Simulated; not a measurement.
Species: Cf32+. Configuration: [Kr] 4d10 4f14 5s2 5p4 (the NIST ground configuration).

Calculated with a radial shooting solver on a logarithmic mesh with Libxc functionals: scalar-relativistic Kohn-Sham, PBE, spin-polarised, spherical densities, finite nucleus; open shells are filled with parallel spins first (spin-orbit coupling, left out, can overturn this in heavy ions); Fermi nuclear charge, rms radius 5.84 fm (estimated from 0.836 A^(1/3) + 0.57 fm).

Energy parts (hartree):
part                       energy
total                 -32457.2276
kinetic                39324.6640
electron-nucleus      -80796.4447
Hartree                 9505.5169
exchange-correlation    -490.9638

Orbitals (lengths in bohr, moments of r in powers of bohr; r(max) is where P^2 peaks):
orbital  occ.  eigenvalue (hartree)       <r^4>    r(max)      <r^2>
1s up       1             -5014.917   1.389e-07  0.007212  0.0002180
1s down     1             -5014.888   1.389e-07  0.007212  0.0002180
2s up       1             -989.9770  0.00001839   0.04370   0.003226
2s down     1             -989.9615  0.00001839   0.04370   0.003226
2p up       3             -809.9365  0.00001792   0.03806   0.002990
2p down     3             -809.9133  0.00001792   0.03806   0.002990
3s up       1             -280.7164   0.0006435    0.1241    0.02064
3s down     1             -280.6979   0.0006435    0.1241    0.02064
3p up       3             -231.4047   0.0008060    0.1285    0.02271
3p down     3             -231.3846   0.0008059    0.1285    0.02270
3d up       5             -192.7737   0.0006259    0.1053    0.01899
3d down     5             -192.7542   0.0006259    0.1053    0.01899
4s up       1             -98.69125     0.01225    0.2746    0.09285
4s down     1             -98.65969     0.01224    0.2747    0.09283
4p up       3             -82.45897     0.01729    0.2961     0.1095
4p down     3             -82.42505     0.01725    0.2961     0.1094
4d up       5             -67.63679     0.02064    0.2977     0.1170
4d down     5             -67.59839     0.02055    0.2977     0.1168
4f up       7             -52.58946     0.01973    0.2536     0.1084
4f down     7             -52.55000     0.01959    0.2536     0.1081
5s up       1             -46.03063      0.1557    0.5444     0.3392
5s down     1             -45.84842      0.1554    0.5435     0.3387
5p up       3             -40.12742      0.2224    0.5958     0.4046
5p down     1             -39.93318      0.2229    0.5951     0.4048

The highest occupied level is 5p down at -1086.6 eV. The electron density at the nucleus is 1.149e+07 e/bohr^3 (large components only). For comparison, the ionisation energy in NIST's Atomic Spectra Database is 1090 eV (theoretical). In exact Kohn-Sham theory the highest level is minus the ionisation energy, but local and semilocal functionals leave it too shallow, through self-interaction and a potential that decays too fast; potentials with the right tail come closer.

Time and hardware: the calculation behind this needed 0.26 s of wall time on one thread (processor not recorded).
